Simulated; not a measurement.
The numbers below are computed, except where a source is named.
All-electron atom: Nd29+ in [Ar] 3d10 4s2 4p1. Code: a radial shooting solver on a logarithmic mesh with Libxc functionals. Model: Dirac Kohn-Sham, XLYP, spin-unpolarised, spherical densities, finite nucleus; open shells are shared between the two j in proportion to 2j + 1; Fermi nuclear charge, rms radius 4.9123 fm.

X-ray form factor f0, the Fourier transform of the density (f0(0) = 31):

| sin(theta)/lambda (1/angstrom) | f0 (electrons) |
|---|---|
| 0.05 | 30.957 |
| 0.1 | 30.828 |
| 0.15 | 30.615 |
| 0.2 | 30.322 |
| 0.25 | 29.954 |
| 0.3 | 29.517 |
| 0.4 | 28.462 |
| 0.5 | 27.217 |
| 0.6 | 25.845 |
| 0.8 | 22.945 |
| 1 | 20.112 |
| 1.25 | 16.922 |
| 1.5 | 14.191 |
| 2 | 10.016 |

Cost: the run behind this took 0.13 s on one thread (processor not recorded).
